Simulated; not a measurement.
Relaxation of a periodic cell of 32 atoms, H₂CO (contents 8 H2CO, density as packed 0.91 g/cm³ with natural masses), to a largest force component of 0.3 eV/Å in at most 15 steps.

Computed with DFT LDA, scalar-relativistic, plane waves, PAW. Settings: cutoff 420 eV, k mesh 1x1x1, fermi-dirac smearing 0.05 eV, no spin polarisation.

```xyz
32
Lattice="7.6013 0.0000 0.0000 0.0000 7.6013 0.0000 0.0000 0.0000 7.6013" Properties=species:S:1:pos:R:3:forces:R:3
O 7.812 2.545 3.072 -0.59 -0.80 0.61
C 7.163 1.913 3.890 0.38 0.48 -0.75
H 7.640 1.356 4.714 0.18 -0.17 0.30
H 6.061 1.863 3.853 -0.33 0.09 -0.13
O 2.250 1.572 5.562 0.22 -0.24 -1.18
C 2.444 1.309 4.387 -0.24 0.49 1.42
H 2.581 0.272 4.032 -0.13 -0.63 0.15
H 2.494 2.091 3.610 0.01 0.38 -0.15
O 5.421 6.481 7.544 0.34 -1.80 -0.62
C 5.833 5.383 7.207 -0.76 1.75 0.50
H 5.487 4.883 6.286 -0.21 -0.09 -0.43
H 6.574 4.825 7.805 0.40 -0.11 0.41
O 2.066 3.963 1.064 -0.44 -0.66 -1.23
C 1.666 3.291 0.127 0.66 0.79 1.54
H 0.939 3.680 -0.607 -0.31 0.25 -0.33
H 2.009 2.256 -0.041 0.14 -0.32 -0.08
O 0.184 -0.266 -0.360 0.27 1.58 0.84
C 0.292 0.693 0.386 0.22 -1.86 -1.04
H 0.869 0.645 1.326 0.11 -0.14 0.31
H -0.182 1.666 0.165 -0.36 0.50 -0.20
O 0.718 6.326 2.469 -0.11 -1.09 0.89
C 0.536 5.275 3.061 0.21 1.75 -0.97
H -0.225 4.543 2.739 -0.26 -0.17 -0.20
H 1.122 4.994 3.953 0.31 -0.09 0.34
O 3.828 3.785 3.310 0.93 0.38 -0.92
C 4.323 4.273 2.308 -1.09 -0.39 1.42
H 4.287 5.357 2.104 -0.03 0.18 -0.04
H 4.836 3.660 1.547 0.31 -0.38 -0.33
O 5.310 -0.326 2.683 -1.02 0.79 -0.43
C 4.396 0.251 2.116 1.11 -0.47 0.57
H 3.557 0.707 2.669 -0.06 0.12 0.12
H 4.355 0.350 1.018 0.12 -0.11 -0.39
```

Task: Where does it end, and by what steps?

Result: The run ended unconverged. Limits of this set-up: coarse k mesh. After 14 steps the energy has fallen by 1.407 eV; H24 moved furthest, 1.19 Å.

```json
{"step": "0", "energy less start (eV)": "0.0000", "largest force component (eV/Å)": "1.861", "accepted": "yes"}
{"step": "1", "energy less start (eV)": "-0.1039", "largest force component (eV/Å)": "3.046", "accepted": "yes"}
{"step": "2", "energy less start (eV)": "-0.3001", "largest force component (eV/Å)": "2.336", "accepted": "yes"}
{"step": "3", "energy less start (eV)": "-0.6709", "largest force component (eV/Å)": "0.941", "accepted": "yes"}
{"step": "4", "energy less start (eV)": "-0.8389", "largest force component (eV/Å)": "0.364", "accepted": "yes"}
{"step": "5", "energy less start (eV)": "-0.9667", "largest force component (eV/Å)": "0.395", "accepted": "yes"}
{"step": "6", "energy less start (eV)": "-1.0468", "largest force component (eV/Å)": "0.651", "accepted": "yes"}
{"step": "7", "energy less start (eV)": "-1.1194", "largest force component (eV/Å)": "0.518", "accepted": "yes"}
{"step": "8", "energy less start (eV)": "-1.1605", "largest force component (eV/Å)": "0.656", "accepted": "yes"}
{"step": "9", "energy less start (eV)": "-1.1890", "largest force component (eV/Å)": "0.725", "accepted": "yes"}
{"step": "10", "energy less start (eV)": "-1.2741", "largest force component (eV/Å)": "0.617", "accepted": "yes"}
{"step": "11", "energy less start (eV)": "-1.3117", "largest force component (eV/Å)": "1.036", "accepted": "yes"}
{"step": "12", "energy less start (eV)": "-1.2317", "largest force component (eV/Å)": "1.408", "accepted": "no"}
{"step": "13", "energy less start (eV)": "-1.3668", "largest force component (eV/Å)": "0.619", "accepted": "yes"}
{"step": "14", "energy less start (eV)": "-1.4072", "largest force component (eV/Å)": "0.404", "accepted": "yes"}
```

```xyz
32
Lattice="7.6013 0.0000 0.0000 0.0000 7.6013 0.0000 0.0000 0.0000 7.6013" Properties=species:S:1:pos:R:3
O 7.596 2.401 3.344
C 6.858 1.952 4.195
H 7.247 1.292 5.014
H 5.778 2.232 4.198
O 2.012 2.252 5.399
C 2.079 1.894 4.243
H 1.868 0.834 3.932
H 2.461 2.576 3.445
O 4.562 5.745 7.479
C 5.532 5.312 6.907
H 5.549 5.163 5.790
H 6.467 5.037 7.466
O 2.387 3.423 1.342
C 1.723 2.907 0.477
H 0.848 3.434 0.016
H 1.952 1.901 0.051
O -0.656 0.020 -0.526
C -0.231 0.448 0.526
H 0.304 -0.189 1.280
H -0.326 1.550 0.788
O 1.658 6.438 2.627
C 1.508 5.287 2.969
H 0.609 4.673 2.678
H 2.251 4.777 3.634
O 4.496 3.650 3.553
C 4.707 3.981 2.408
H 4.555 5.030 2.034
H 5.081 3.244 1.638
O 5.530 0.534 2.262
C 4.429 0.587 1.766
H 3.590 1.132 2.277
H 4.221 0.097 0.783
```

Time of the run: 34 s on 1 thread of Arm Neoverse V2 (shared host), peak memory 0.38 GiB.
